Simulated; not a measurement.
Harmonic frequencies (cm⁻¹) at PBE0-D4/def2-TZVP from the program: 20, 57, 66, 159, 171, 456, 485, 698, 726, 734, 794, 955, 959, 996, 1057, 1565, 2178, 2187, 2213, 3556, 3646.

Each molecule was computed in one conformer, which needn't be the lowest.

Task: Which molecule is it?
A. `[NH2][Zn][O][SiH3]`
B. `C[O][Zn][O]C`
C. `C[N](C)[Zn][Br]`
D. `C[CH2][Zn][SH]`

Result: A.

Wall times of runs on species here: PBE0-D4/def2-TZVP vibrational analysis (4 runs), 1.9 to 7.7 min each. They ran on 2 to 4 threads of Arm Neoverse V1 or Arm Neoverse V2 (where recorded), plus one NVIDIA H100 GPU for one of the runs. Some shared hosts and GPUs; development build.
